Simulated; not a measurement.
Values are calculated unless marked as measured or tabulated.
All-electron atom: the neptunium ion Np33+ in [Kr] 4d10 4f14 (the NIST ground configuration). Level of theory: scalar-relativistic Kohn-Sham, exchange-only LDA, spin-polarised, spherical densities, point nucleus (a radial shooting solver on a logarithmic mesh with Libxc functionals).

Unscreened Slater integrals over Kohn-Sham orbitals (hartree). They are taken over the spin-up orbitals.

integral     value
F0(4f,4f)   2.7312
F2(4f,4f)   1.4279
F4(4f,4f)  0.92677
F6(4f,4f)  0.67638
F0(4f,4d)   2.6498
F2(4f,4d)   1.3229
F4(4f,4d)  0.85909
G1(4f,4d)   1.4241
G3(4f,4d)  0.95805
G5(4f,4d)  0.69648
F0(4f,4p)   2.6851
F2(4f,4p)   1.3605
G2(4f,4p)   1.1268
G4(4f,4p)  0.81164
F0(4f,4s)   2.7869
G3(4f,4s)   1.0131
F0(4d,4d)   2.6131
F2(4d,4d)   1.3342
F4(4d,4d)  0.90299
F0(4d,4p)   2.6435
F2(4d,4p)   1.3583
G1(4d,4p)   1.7079
G3(4d,4p)   1.0843
F0(4d,4s)   2.7323
G2(4d,4s)   1.3592
F0(4p,4p)   2.6805
F2(4p,4p)   1.3990
F0(4p,4s)   2.7716
G1(4p,4s)   1.8549
F0(4s,4s)   2.8766

Cost: the run behind this took 0.23 s on one thread (processor not recorded).
